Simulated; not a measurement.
`CC(C)C=O` + `BC` → `BCC=O` + `CCC` at 298.15 K and 1 bar (formal exchange of groups at a C–C bond).

Program: an electronic-structure code. Geometries: PBE0-D4/def2-TZVP. ΔE: electronic, gas phase. CCSD(T)/CBS is the MP2 limit (def2-TZVPP, def2-QZVPP) plus CCSD(T) − MP2 in def2-TZVPP, frozen cores. This one scheme is used for every species. One conformer a species, not always the lowest.

```
   species  CCSD(T)/CBS energy (Eh)  H − E (kJ/mol)  S (J/(mol·K))
`CC(C)C=O`               -232.19217           314.9          322.4
      `BC`                -65.83255           158.6          247.5
   `BCC=O`               -179.04215           189.7          293.7
     `CCC`               -118.98051           285.9          268.4
```

H − E and S are ideal-gas, rigid-rotor, harmonic terms from PBE0-D4/def2-TZVP, for one conformer and one mirror image of each species. 1 Eh = 2625.50 kJ/mol, R = 8.31446 J/(mol·K).

Task: By hand: ΔE, ΔH, ΔS and ΔG.

Result: ΔE = (-179.04215) + (-118.98051) − (-232.19217) − (-65.83255) = 0.00206 Eh = 5.4 kJ/mol. Δ(H − E) = 189.7 + 285.9 − 314.9 − 158.6 = 2.1, so ΔH = 7.5 kJ/mol. ΔS = 293.7 + 268.4 − 322.4 − 247.5 = -7.8 J/(mol·K). ΔG = 7.5 − 298.15 × (-7.8)/1000 = 9.8 kJ/mol.

Task: By hand: the equilibrium constant, and the temperature at which ΔG would vanish if ΔH and ΔS stayed fixed.

Result: log₁₀ K = −ΔG/(RT ln 10) = -1.7. ΔH and −TΔS have one sign here, so there is no such temperature.

The number of gas molecules stays the same, so ΔS is small and ΔH decides. A doubt of 5 kJ/mol in ΔE shifts log₁₀ K by 0.9 here. Other conformers and mirror images would add mixing entropy, several J/(mol·K) or more a flexible species. These are equilibria of isolated gas molecules and say nothing of rates. Largest T1 diagnostic: 0.014 (customary marks: 0.02 for closed shells, 0.045 for open ones).

ΔS is within the doubt of such terms, so its sign, and with it that verdict, could turn.

Wall times of runs on species here (7 to 13 atoms): PBE0-D4/def2-TZVPP single point (4 runs), 1.3 to 2.3 s each; MP2/def2-QZVPP single point (3 runs), 16 to 22 s each; PBE0-D4/def2-TZVP relaxation (4 runs), 12 to 90 s each; PBE0-D4/def2-TZVP vibrational analysis (4 runs), 38 s to 2.2 min each. They ran on 2 to 4 threads of Arm Neoverse V2 or Intel Xeon Platinum 8375C (where recorded). Some hosts were shared, and the program was a development build.
